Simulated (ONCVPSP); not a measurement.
# Before and after: ONCV potential for curium (Cm)

```
Element                 : curium (Cm)
Generator               : ONCVPSP 4.0.1
Type                    : optimised norm-conserving Vanderbilt (ONCV)
Functional              : LDA (Perdew-Wang 92)
Relativity              : scalar-relativistic
Frozen core             : [Xe] 4f14 5d10
Valence charge          : 18
Reference configuration : 5f7 6s2 6p6 6d1 7s1 (charge +1)
Partial waves           : 6s+7s: rc 2.55 bohr, ncon 4, nbas 8, qcut 5.9 1/bohr, 2 projectors; 6p: rc 2.80 bohr, ncon 4, nbas 7, qcut 3.9 1/bohr, 2 projectors, debl 1.6 Ha; 6d: rc 2.95 bohr, ncon 4, nbas 8, qcut 4.2 1/bohr, 2 projectors, debl 3.5 Ha; 5f: rc 1.30 bohr, ncon 3, nbas 7, qcut 11.9 1/bohr, 2 projectors, debl 2.8 Ha
Local potential         : polynomial inside 1.00 bohr (lpopt 4, dvloc0 4 Ha)
Core correction         : none
```

In the p channel the program set the typed energies aside and used -1.198, 0.050 Ha.

Change: reference 5f6 6s2 6p6 6d2 7s2.

Cutoffs: the cutoffs (Ha) at which the residual kinetic energy of the hardest occupied pseudo-wave falls to 1 and 0.1 mHa per electron; they do not see the model core or the augmentation charge, which bear on the density cutoff. Errors are all-electron minus pseudo energies relative to the spin-unpolarised reference configuration.

Q: What does the change do?

A: The potential gets neither clearly harder nor softer (57 Ha and 63 Ha → 57 Ha and 64 Ha); both files keep a bound ghost (s); the range in which the d phases agree widens (upper end 1.2 → 4.5).

```tsv
quantity	base	changed
cutoff, loose	57 Ha	57 Ha
cutoff, tight	63 Ha	64 Ha
loose cutoff by channel	s 9.7 Ha, p 5.8 Ha, d 5.8 Ha, f 57 Ha	s 9.6 Ha, p 5.9 Ha, d 6.0 Ha, f 57 Ha
bound ghosts	s	s
GHOST(+) flags under 300 eV	p at 20.5 eV, d at 134.8 eV	p at 30.0 eV, d at 141.0 eV
largest error over its own tests, meV	-17	-56
s: phases at 2.59 bohr within 0.05 rad from the reference energy up to (Ha; the scan ends near 5)	3.3	3.4
p: phases at 2.84 bohr within 0.05 rad from the reference energy up to (Ha; the scan ends near 5)	0.7	1.1
d: phases at 3.00 bohr within 0.05 rad from the reference energy up to (Ha; the scan ends near 5)	1.2	4.5
f: phases at 1.32 bohr within 0.05 rad from the reference energy up to (Ha; the scan ends near 5)	to the end of the scan	to the end of the scan
```

 A true bound ghost makes a file unfit for plane-wave use even where its test errors are small: the radial tests pick states by their node count and pass the ghost by.

Of two timed runs behind this, the shorter needed 6.3 s of wall time and the longer 6.7 s, on one thread (processor not recorded).
